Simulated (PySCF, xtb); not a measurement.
Ga2(mu-OMe)2(Cl)4 (C₂H₆Cl₄Ga₂O₂), SMILES [Cl][Ga]([O]C)[Cl].[Cl][Ga]([Cl])[O]C (of the two monomers; the molecule is their bridged dimer), neutral, multiplicity 1.

GFN2-xTB (xtb) at its own geometry gives an orbital gap of 4.68 eV and a dipole moment of 0.36 D.

Geometry: r2SCAN-D4/def2-SVP. The isomer is the one that the SMILES or the coordinates give; other isomers of the formula were not compared. The values are those of a single conformer.

Question: What does PySCF with PBE0/def2-SVP give? (Estimate from the structure and the level; the computed values follow.)

Answer: gap 7.84 eV (levels -8.96 and -1.12 eV), dipole 0.00 D.
